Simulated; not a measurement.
Mulliken charges of CH₃Cl₃SSn (`C[S][Sn]([Cl])([Cl])[Cl]`) from PBE/def2-TZVPP (PBE0-D4/def2-TZVP geometry).

```tsv
atom	x (Å)	y (Å)	z (Å)	charge (e)
C1	0.060	-1.481	0.815	-0.258
S2	1.341	-0.672	-0.194	-0.240
Sn3	0.139	1.268	-0.781	0.985
Cl4	-1.815	0.746	-1.895	-0.300
Cl5	1.408	2.643	-2.111	-0.288
Cl6	-0.528	2.447	1.089	-0.300
H7	-0.200	-0.877	1.683	0.138
H8	-0.825	-1.707	0.223	0.138
H9	0.508	-2.415	1.154	0.127
```

Task: By hand: the dipole of these point charges (1 e Å = 4.8032 D).

Result: Σ q r = (0.020, -0.590, 0.326) e Å, of length 0.674 e Å = 3.24 D.

Task: How does the dipole of the full density compare? (Best estimate.)

Result: The calculation gave: (0.018, -0.498, 0.276) e Å, 2.74 D; the point charges give 1.18 times that, at 0° from its direction.

Point charges leave out the atoms' own dipoles, such as those of lone pairs, and Mulliken's split depends on the basis, so the two needn't agree.

Wall-clock times of runs on this molecule (9 atoms): PBE0-D4/def2-TZVPP single point, 8 s; PBE0-D4/def2-TZVP relaxation, 69 s; PBE0-D4/def2-TZVP vibrational analysis, 5.5 min. They ran on 4 threads of Arm Neoverse V2. The hosts were shared, so the times are rough. The program was a development build.
